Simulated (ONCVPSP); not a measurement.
**Building the ONCV potential for Cf (PBEsol, scalar-relativistic).**

ONCVPSP 4.0.1 input, shortened (lines: element, Z, core and valence counts, functional; n l f; lmax; l rc ep ncon nbas qcut; lloc lpopt rc5 dvloc0; l nproj debl; icmod fcfact rcfact), PBEsol, scalar-relativistic:

```
  Cf 98.00   16    2  -116133      upf
    1    0    2.00
    2    0    2.00
    2    1    6.00
    3    0    2.00
    3    1    6.00
    3    2   10.00
    4    0    2.00
    4    1    6.00
    4    2   10.00
    4    3   14.00
    5    0    2.00
    5    1    6.00
    5    2   10.00
    5    3    9.00
    6    0    2.00
    6    1    6.00
    6    2    1.00
    7    0    1.00
    2
    0    2.40    0.00    4    7    2.80
    1    3.30    0.36    4    8    2.60
    2    4.00    0.00    5    8    4.00
    4    5    2.25    2.00
    0    2    0.40
    1    2    1.40
    2    2    3.30
    2    0.20    1.15
```

All-electron outer shells of the reference configuration (PBEsol, scalar-relativistic, ld1.x):

```json
{"shell": "5f", "level (eV)": "-14.91", "outermost node (bohr)": "0.38", "outermost maximum (bohr)": "0.86"}
{"shell": "7s", "level (eV)": "-10.21", "outermost node (bohr)": "1.53", "outermost maximum (bohr)": "3.01"}
{"shell": "6d", "level (eV)": "-7.76", "outermost node (bohr)": "0.94", "outermost maximum (bohr)": "2.12"}
```

Question: Does the generator finish with these settings?

Answer: No. ONCVPSP 4.0.1 stopped with "optimize: ERROR ps0norm > uunorm, code will stop": the continuity conditions at rc already need more norm inside rc than the all-electron wave has, so norm conservation cannot be met. It happened in the s channel.

The ONCVPSP run behind this lasted 0.55 s of wall time on one thread (processor not recorded). The command was `oncvpsp.x < Cf.dat > Cf.out`.
